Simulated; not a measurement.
Reactions of `NBBF`.

Computed with an electronic-structure code on PBE0-D4/def2-TZVP structures; ΔE is electronic, products minus reactants. CBS: MP2 limit from def2 TZ/QZ plus the TZ coupled-cluster correction, frozen cores. This one scheme is used for every species. For Se outer-core shells are correlated without core-valence functions, which leaves a few kJ/mol of doubt a bond. Scalar relativity is left out up to krypton. One conformer a species, not always the lowest. Close contacts that the SMILES don't draw, and that count in the energies: Cl···B 2.09 Å in `BC(C)(C)Cl`; Cl···B 2.08 Å in `BC(C)(F)Cl`.

(1) Order these by ΔE at CCSD(T)/CBS, lowest first. (Estimate.)
A. `NBBF` + `OCF` → `NBOCF` + `BF`
B. `NBBF` + trimethylsilanol → `C[Si](C)(C)OBF` + `BN`
C. `NBBF` + `BC(C)(C)Cl` → `CBBN` + `BC(C)(F)Cl`
D. `NBBF` + H₂Se → `FB[SeH]` + `BN`
E. `NBBF` + HCl → `NBCl` + `BF`
F. `NBBF` + `BO` → `BOBF` + `BN`
G. `NBBF` + `C[SiH2]CF` → `C[SiH2]C(F)BF` + `BN`
H. `NBBF` + `CN(C)BF` → `CN(C)BN` + `FBBF`

Largest T1 diagnostic: 0.015, for `NBBF`.

Results:

(1) B (-45.5 kcal/mol), F (-36.9 kcal/mol), A (-33.8 kcal/mol), E (-28.3 kcal/mol), D (-25.0 kcal/mol), G (-10.3 kcal/mol), H (+14.5 kcal/mol), C (+42.8 kcal/mol).

Wall times of runs on species here: PBE0-D4/def2-TZVP vibrational analysis (17 runs), 1.5 s to 3.1 min each. They ran on 2 to 4 threads of various AMD EPYC, Arm Neoverse and Intel Xeon processors (where recorded), plus one NVIDIA H100 GPU for one of the runs. Some shared hosts and GPUs; development build.
